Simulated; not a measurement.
Gas-phase electronic energies from the program, PBE0-D4/def2-TZVP geometries. CBS: MP2 limit from def2 TZ/QZ plus the TZ coupled-cluster correction, frozen cores. This one scheme is used for every species. Double bonds are as drawn, so ΔE can hold a change between cis and trans. DFT in def2-TZVPP. B3LYP here is the variant with VWN-RPA as its local correlation; programs differ in this. For Br outer-core shells are correlated without core-valence functions, which leaves a few kJ/mol of doubt a bond. Scalar relativity is left out up to krypton. One conformer a species, not always the lowest.

`N/C=C/CBr` + H₂O → `O/C=C\CBr` + NH₃  (formal hydrolysis of a C–N bond)

Is it downhill or uphill in electronic energy at CCSD(T)/CBS, and by how much? (Estimate.)

The calculation gave: Uphill: ΔE = +0.22 eV.

What do these levels give: PBE-D4, B2PLYP, PBE, r2SCAN, PBE0, B3LYP, HF/def2-TZVPP, CCSD/def2-TZVPP, CCSD(T)/def2-TZVPP, MP2/def2-QZVPP, SCS-MP2/def2-QZVPP, HF/CBS(def2)? (Estimate.)

The calculation gave: PBE-D4 0.25, B2PLYP 0.22, PBE 0.24, r2SCAN 0.23, PBE0 0.24, B3LYP 0.22, HF/def2-TZVPP 0.17, CCSD/def2-TZVPP 0.19, CCSD(T)/def2-TZVPP 0.19, MP2/def2-QZVPP 0.27, SCS-MP2/def2-QZVPP 0.23, HF/CBS(def2) 0.17 eV.

Largest T1 diagnostic among the species: 0.010.

Wall-clock times of runs on species here (3 to 11 atoms): PBE0-D4/def2-TZVPP single point (4 runs), 0.2 to 3.2 s each; CCSD(T)/def2-TZVPP single point (4 runs), 0.3 s to 3.9 min each. They ran on 2 to 4 threads of various AMD EPYC, Arm Neoverse and Intel Xeon processors (where recorded). Some hosts were shared, and the program was a development build.
